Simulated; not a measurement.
Stepwise reaction of `C[CH2][Al]([OH])[OH]` with hydrogen fluoride, as a gas-phase model of exchange steps in deposition or etching. ΔE in kJ/mol; ΔG adds harmonic PBE0-D4 terms to CCSD(T)/CBS, at 1 bar.

Calculated with an electronic-structure code (gas phase, PBE0-D4/def2-TZVP geometries, no zero-point term in ΔE). CBS: MP2 limit from def2 TZ/QZ plus the TZ coupled-cluster correction, frozen cores. This one scheme is used for every species. Functionals use def2-TZVPP. B3LYP here is the variant with VWN-RPA as its local correlation; programs differ in this. Each species was taken in one conformer, which may not be the lowest.

```tsv
step	reaction	PBE-D4	B3LYP-D4	ωB97M-V	CCSD(T)/CBS	ΔG(500 K)
2	`C[CH2][Al]([OH])[F]` + H–F → `C[CH2][Al]([F])[F]` + H₂O	-45.4	-46.9	-46.5	-47.2	-49.4
```

(1) Give the row of step 1, `C[CH2][Al]([OH])[OH]` + H–F → `C[CH2][Al]([OH])[F]` + H₂O. (Best estimate.)

(2) By hand: ΔE of the 2 steps together at CCSD(T)/CBS.

Answers

(1) The program gave:
| step | reaction | PBE-D4 | B3LYP-D4 | ωB97M-V | CCSD(T)/CBS | ΔG(500 K) |
| --- | --- | --- | --- | --- | --- | --- |
| 1 | `C[CH2][Al]([OH])[OH]` + H–F → `C[CH2][Al]([OH])[F]` + H₂O | -53.3 | -55.1 | -54.6 | -53.8 | -54.3 |

(2) (-53.8) + (-47.2) = -101.0 kJ/mol, or -50.5 kJ/mol a step.

In ΔE each step is higher than the one before. All are downhill at CCSD(T)/CBS. ΔG lies between -54.3 and -49.4 kJ/mol a step. PBE-D4 differs from CCSD(T)/CBS by 0.5 to 1.8 kJ/mol a step. Isolated molecules leave out the surface, adducts and barriers. Largest T1 diagnostic: 0.012.

Wall-clock times of runs on species here (2 to 12 atoms): PBE-D4/def2-TZVPP single point (5 runs), 0.2 to 2.7 s each; B3LYP-D4/def2-TZVPP single point (5 runs), 0.25 to 4.8 s each; PBE0-D4/def2-TZVP relaxation (5 runs), 0.76 to 63 s each; PBE0-D4/def2-TZVP vibrational analysis (5 runs), 0.8 s to 2.7 min each. They ran on 2 to 4 threads of Arm Neoverse V1 or Arm Neoverse V2 (where recorded). Some hosts were shared, and the program was a development build.
